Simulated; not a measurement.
Consider the formal exchange of groups at a C–S bond: `C[S][GaH][Cl]` + `CCBS` → `CC(C)BS` + `[SH][GaH][Cl]`.

Isolated molecules relaxed with PBE0-D4/def2-TZVP; ΔE leaves out vibrations. CBS: MP2 limit from def2 TZ/QZ plus the TZ coupled-cluster correction, frozen cores. This one scheme is used for every species. DFT in def2-TZVPP. B3LYP here is the variant with VWN-RPA as its local correlation; programs differ in this. HSE06 is defined as in plane-wave codes. For Ga outer-core shells are correlated without core-valence functions, which leaves a few kJ/mol of doubt a bond. Scalar relativity is left out up to krypton. One conformer a species, not always the lowest.

```tsv
level	ΔE (kJ/mol)	difference from CCSD(T)/CBS
revPBE-D4	-6.6	5.1
r2SCAN0-D4	-10.7	1.0
CAM-B3LYP-D4	-10.8	0.9
ωB97M-V	-11.6	0.1
revPBE	-3.7	8.0
B3LYP	-6.6	5.1
HSE06	-8.2	3.5
LC-ωPBE	-10.9	0.8
HF/def2-SVP	-18.2	-6.5
MP2/CBS(def2)	-11.5	0.2
CCSD(T)/CBS	-11.7	0
```

Largest T1 diagnostic among the species: 0.012.

At CCSD(T), def2-SVP lies −13.0 kJ/mol from the extrapolated value and def2-TZVPP −4.0 kJ/mol. Leaving LDA and LC-ωPBE aside and taking each functional with its dispersion term where it has one, the values, not all of them listed here, spread over 7.7 kJ/mol, from PBE-QIDH to BLYP-D4. LDA lies −5.8 kJ/mol from PBE without D4.

CCSD(T)/CBS has its own doubt, a few kJ/mol and more with outer-core shells, so smaller differences from it don't rank the levels.

Wall times of runs on species here (5 to 14 atoms): BLYP-D4/def2-TZVPP single point (4 runs), 1.8 to 2.9 s each; PBE0-D4/def2-TZVPP single point (4 runs), 2.7 to 4.3 s each; B97M-V/def2-TZVPP single point (4 runs), 7 to 12 s each; PBE0-D4/def2-TZVP vibrational analysis (4 runs), 86 s to 4.3 min each. They ran on 2 to 4 threads of Arm Neoverse V1 (where recorded). Some hosts were shared with other jobs. The program was a development build.
